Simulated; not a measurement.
`C[NH][AlH][SiH3]` + `FC([SiH3])B[SiH3]` → `F[CH]([SiH3])[AlH][SiH3]` + `CNB[SiH3]`  (redistribution)

Isolated molecules relaxed with PBE0-D4/def2-TZVP; ΔE leaves out vibrations. CCSD(T)/CBS adds triple-zeta CCSD(T) − MP2 to the extrapolated MP2 energy (def2 sets, frozen cores). Functionals use def2-TZVPP. B3LYP here is the variant with VWN-RPA as its local correlation; programs differ in this. One conformer a species, not always the lowest.

`C[NH][AlH][SiH3]`:

Z-matrix (Å, degrees):
```
C
N 1 1.447
H 1 1.096 2 112.3
H 1 1.096 2 112.3 3 121.5
H 1 1.092 2 109.9 3 -119.3
Al 2 1.770 1 129.7 3 119.3
H 2 1.010 1 111.7 3 -60.7
Si 6 2.452 2 118.9 1 -0.0
H 6 1.588 2 116.2 1 180.0
H 8 1.492 6 113.2 2 -0.3
H 8 1.492 6 111.3 2 120.3
H 8 1.492 6 111.3 2 -120.9
```

`FC([SiH3])B[SiH3]`:

Z-matrix (Å, degrees):
```
Si
C 1 1.969
B 1 2.530 2 36.5
H 1 1.486 2 111.8 3 32.6
H 1 1.482 2 109.5 3 -89.3
H 1 1.482 2 104.5 3 151.0
F 2 1.385 1 108.5 3 -122.3
H 2 1.094 1 103.0 3 122.0
Si 3 2.018 1 98.8 2 -122.6
H 3 1.196 1 114.6 2 108.9
H 9 1.491 3 107.7 1 176.3
H 9 1.490 3 113.4 1 56.7
H 9 1.490 3 111.4 1 -65.5
```

`F[CH]([SiH3])[AlH][SiH3]`:

```xyz
13

F     1.335   -1.603    1.893
C     0.705   -0.538    1.219
Si   -1.163   -0.632    1.496
Al    1.177   -0.487   -0.703
Si    0.135    1.308   -2.018
H     1.042    0.400    1.689
H    -1.506   -0.723    2.938
H    -1.757    0.602    0.909
H    -1.731   -1.812    0.789
H     2.120   -1.609   -1.306
H     0.910    1.669   -3.238
H    -0.044    2.547   -1.207
H    -1.224    0.877   -2.462
```

`CNB[SiH3]`:

Cartesian coordinates in Å:
```
C -1.775 0.708 -0.948
N -0.436 0.485 -0.449
B -0.014 -0.544 0.375
Si 1.911 -0.664 0.953
H -2.166 1.676 -0.620
H -2.429 -0.076 -0.567
H -1.802 0.682 -2.041
H 0.230 1.178 -0.760
H -0.837 -1.347 0.722
H 2.047 -0.608 2.437
H 2.541 -1.942 0.509
H 2.730 0.453 0.390
```

**Question.** Is it downhill or uphill in electronic energy at CCSD(T)/CBS, and by how much? (An estimate is asked.)

**Answer.** The program gave: Downhill: ΔE = -7.1 kcal/mol.

**Question.** What do these levels give: PBE-D4, PBE0-D4, B3LYP-D4, ωB97X-V, B2PLYP, PBE, PBE0, B3LYP, SCS-MP2/def2-TZVPP, CCSD(T)/def2-TZVPP, HF/def2-QZVPP, MP2/def2-QZVPP? (Best estimate.)

**Answer.** Computed: PBE-D4 -6.3, PBE0-D4 -6.7, B3LYP-D4 -7.5, ωB97X-V -7.3, B2PLYP -7.7, PBE -7.0, PBE0 -7.2, B3LYP -8.5, SCS-MP2/def2-TZVPP -7.2, CCSD(T)/def2-TZVPP -7.0, HF/def2-QZVPP -9.6, MP2/def2-QZVPP -6.3 kcal/mol.

Largest T1 diagnostic among the species: 0.014.

In def2-TZVPP, CCSD(T) changes the Hartree–Fock value by +2.6 kcal/mol (the triples alone add +0.4 kcal/mol) and MP2 changes it by +3.3 kcal/mol. The D4 term adds +1.0 kcal/mol with B3LYP and +0.5 kcal/mol with PBE0; it sums over pairs of atoms, weighted by their polarisabilities, and B3LYP, whose exchange is more repulsive, gets the larger term.

Wall-clock times of runs on species here (12 to 13 atoms): PBE-D4/def2-TZVPP single point (4 runs), 1.9 to 4.1 s each; PBE0-D4/def2-TZVPP single point (4 runs), 3.6 to 4.3 s each; wB97X-V/def2-TZVPP single point (4 runs), 5.5 to 13 s each; MP2/def2-QZVPP single point (4 runs), 15 to 46 s each; PBE0-D4/def2-TZVP vibrational analysis (2 runs), 2.3 to 3.5 min each; CCSD(T)/def2-TZVPP single point (4 runs), 64 s to 9.9 min each. They ran on 2 to 4 threads of various Arm Neoverse and Intel Xeon processors. The hosts were shared, and the program was a development build.
